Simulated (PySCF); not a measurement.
C2H9BO3Si2.
SMILES with atom numbers: `[OH:1][B:2]([OH:3])[Si@H:4]1[CH2:5][CH2:6][SiH2:7][O:8]1`

Structure used (PBE0-D3(BJ)/def2-SVP), in Å, numbered top down from 1:
```xyz
17
C2H9BO3Si2 angstrom
O      2.1755    1.4956    1.0883
B      2.1862    0.3769    0.3140
O      3.2478   -0.4646    0.3438
Si     0.5071    0.0955   -0.7829
C     -0.6242   -1.3689   -0.3314
C     -1.4894   -0.9190    0.8662
Si    -1.8482    0.9220    0.6107
O     -0.4499    1.3902   -0.1977
H      1.3484    1.9815    0.9508
H      3.9333   -0.1473    0.9468
H      0.6700    0.2159   -2.2654
H     -0.0628   -2.2922   -0.1156
H     -1.2621   -1.5851   -1.2055
H     -2.3941   -1.5365    0.9863
H     -0.9178   -1.0157    1.8063
H     -3.0553    1.1690   -0.2357
H     -1.9816    1.6945    1.8811
```

Probes without a nucleus sit at each ring's centroid and 1 Å off its mean plane on both sides; NICS is minus the shielding there, NICSzz its component along the normal. Level: GIAO PBE0/pcSseg-1 (PySCF, non-relativistic, gas phase) on the PBE0-D3(BJ)/def2-SVP geometry, one conformer.

Ring bond lengths (Å), with Mayer bond orders in brackets: Si4–C5 1.905 (0.91), C5–C6 1.544 (1.01), C6–Si7 1.893 (0.92), Si7–O8 1.682 (0.91), O8–Si4 1.713 (0.82).

Q: What do the NICS probes read (ppm)?

A: 
| ring | type | NICS(0) | NICS(1), two faces | NICS(1)zz, two faces | rms pucker (Å) | centre to ring atoms, mean (Å) |
| --- | --- | --- | --- | --- | --- | --- |
| Si4–C5–C6–Si7–O8 | 5-membered ring with O and 2 Si; formal bonds all single | -5.4 | -2.7 / -3.2 | -2.7 / -2.4 | 0.17 | 1.47 |

Q: What can be read from them?

A: 
- Si4–C5–C6–Si7–O8: mean NICS(1)zz -2.6 ppm, near zero. Si4, C5, C6, Si7 have four or more neighbours, so the value isn't read as a sign of a π ring current.

Q: At the first NICS(1) probe listed for ring Si4–C5–C6–Si7–O8, 1 Å off the ring, what do the in-plane components average?

A: The isotropic value is a third of the trace: (3 × -2.7 − (-2.7))/2 = -2.7 ppm.

Q: List the ring angles and the Hirshfeld charges of the ring atoms.

A: 
- Si4–C5–C6–Si7–O8: Si4 99.7° (+0.347 e), C5 107.0° (-0.159 e), C6 106.5° (-0.161 e), Si7 100.3° (+0.396 e), O8 114.7° (-0.317 e); sum 528.2° against 540° for a flat convex ring.

Q: How do the values depend on the level or the medium?

A: 
| level | NICS(0), Si4–C5–C6–Si7–O8 | mean NICS(1)zz, Si4–C5–C6–Si7–O8 |
| --- | --- | --- |
| PBE0/pcSseg-1, gas | -5.4 | -2.6 |
| WP04/pcSseg-1, gas | -4.8 | -1.7 |
| PBE0/pcSseg-1, IEF-PCM acetonitrile | -5.4 | -2.6 |
| PBE0/pcSseg-1, IEF-PCM methanol | -5.4 | -2.6 |

The geometry is the same throughout; the continuum's cavity takes Bondi-type radii × 1.2.

On one thread of an Arm Neoverse V2, no GPU, shared host with 96 logical CPUs at a one-minute load of 50, this took 36 s wall (grids of density and orbitals included) and 0.98 GiB of memory at its peak. This is the whole shielding run at PBE0/pcSseg-1, SCF included.
